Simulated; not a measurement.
H8N2Si2Sn (`[NH2][Sn][N]([SiH3])[SiH3]`). Charge 0, multiplicity 1. Sn takes the def2 core potential.

```csv
atom,x (Å),y (Å),z (Å)
N1,-0.186,2.039,-1.747
Sn2,0.143,0.082,-2.098
N3,0.093,-0.493,-0.098
Si4,0.440,-2.145,0.262
Si5,-0.321,0.574,1.193
H6,-0.228,2.513,-0.857
H7,-0.260,2.698,-2.507
H8,-0.693,-2.827,0.949
H9,1.642,-2.298,1.129
H10,0.701,-2.849,-1.027
H11,-1.734,1.037,1.108
H12,0.537,1.794,1.197
H13,-0.134,-0.124,2.496
```

(1) List the harmonic frequencies (cm⁻¹, unscaled) at PBE0-D4/def2-TZVP. (Estimate.)

(2) Is this a minimum?

(3) Give the ideal-gas thermochemistry at 298.15 K and 1 bar (rigid rotor, harmonic oscillator; point group C1, symmetry number 1).

(4) And at 400, 500, 600, 800 and 1000 K?

## Answers

(1) The calculation gave: 40, 86, 122, 140, 154, 171, 195, 334, 358, 384, 600, 640, 655, 679, 692, 724, 881, 938, 942, 947, 959, 969, 993, 1015, 1555, 2190, 2192, 2198, 2199, 2205, 2210, 3571, 3683.

(2) Yes, all 33 modes are real.

(3) Zero-point energy 213.0 kJ/mol; H(298) − E = 241.3 kJ/mol; entropy 417.7 J/(mol·K), of which translation 175.6, rotation 122.7, vibration 119.4; G(298) − E = 116.7 kJ/mol. Modes under 100 cm⁻¹ are hindered rotations or soft bends, so the harmonic entropy is rough.

(4) 
```json
{"T (K)": "400", "H − E (kJ/mol)": "257.6", "S (J/mol/K)": "464.6", "G − E (kJ/mol)": "71.8"}
{"T (K)": "500", "H − E (kJ/mol)": "275.9", "S (J/mol/K)": "505.4", "G − E (kJ/mol)": "23.2"}
{"T (K)": "600", "H − E (kJ/mol)": "296.0", "S (J/mol/K)": "542.0", "G − E (kJ/mol)": "-29.2"}
{"T (K)": "800", "H − E (kJ/mol)": "340.4", "S (J/mol/K)": "605.6", "G − E (kJ/mol)": "-144.1"}
{"T (K)": "1000", "H − E (kJ/mol)": "388.7", "S (J/mol/K)": "659.5", "G − E (kJ/mol)": "-270.8"}
```

Wall-clock times of runs on this molecule (13 atoms): PBE0-D4/def2-TZVP relaxation, 55 s; PBE0-D4/def2-TZVP vibrational analysis, 2.8 min. They ran on 4 threads of Intel Xeon 6975P-C. The hosts were shared, so the times are rough. The program was a development build.
